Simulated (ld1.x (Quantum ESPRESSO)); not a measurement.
# Pseudopotential generation for arsenic (As): PAW, PBEsol, non-relativistic.

```json
{
  "Element": "As",
  "Generator": "ld1.x (Quantum ESPRESSO) 7.5",
  "Type": "PAW",
  "Functional": "PBEsol",
  "Relativity": "non-relativistic",
  "Frozen core": "[Ar]",
  "Valence charge": "15",
  "Reference configuration": "3d10 4s1.75 4p3.25",
  "Partial waves": "4s (bound): rcut 1.25, rcutus 1.75 bohr; 4s channel at 3.1 Ry: rcut 1.25, rcutus 1.75 bohr; 4p (bound): rcut 1.70, rcutus 2.25 bohr; 4p channel at 1.5 Ry: rcut 1.70, rcutus 2.25 bohr; 3d (bound): rcut 0.80, rcutus 0.85 bohr; 3d channel at -2.4 Ry: rcut 0.80, rcutus 0.85 bohr",
  "Local potential": "all-electron potential smoothed inside 1.50 bohr (lloc = -1)",
  "Core correction": "a·sin(br)/r model core, default radius (core density twice the valence density)",
  "Augmentation charge": "GAUSS, radius 0.90 bohr"
}
```

All-electron outer shells of the reference configuration (PBEsol, non-relativistic, ld1.x):

```
shell  level (eV)  outermost node (bohr)  outermost maximum (bohr)
   3p     -132.47                   0.22                      0.52
   3d      -42.12                      –                      0.47
   4s      -14.27                   0.75                      1.63
   4p       -5.39                   0.78                      2.00
```

Q: Does the generator finish with these settings?

A: Yes, a potential is produced and its reference levels are reproduced.

Q: Estimate the cutoffs (Ry, on a coarse ladder) from which the occupation-weighted sum of valence levels, in a spherical-Bessel basis at the reference potential, stays within 10 and 1 mRy of its value at 400 Ry.

A: 230 Ry and over 300 Ry.

Q: What does a ghost test show?

A: No extra level below or beside the all-electron valence levels (s, p, d, f tested).

Q: Is the overlap operator S = 1 + Σ q|β⟩⟨β| positive definite (Bessel basis up to 400 Ry)?

A: Yes: its lowest eigenvalue is 0.45 (s channel).

Q: Which valence shell sets the plane-wave cutoff?

A: 3d: its level needs 230 Ry to come within 1 mRy, against 12 Ry for 4s.

Q: Tests: 3d10 4s2 4p3; 3d10 4s2 4p2; 3d10 4s2 4p1; 3d10 4s1 4p4; 3d10 4s2 4p2.5; 3d10 4s1 4p0; 3d9 4s2 4p3. Which has the largest error in its energy relative to the reference configuration, and how large is it?

A: 3d9 4s2 4p3, with -191 meV (all-electron minus pseudo) on +49.78 eV.

The calculation behind this took 1.6 s of wall time on one thread (processor not recorded).
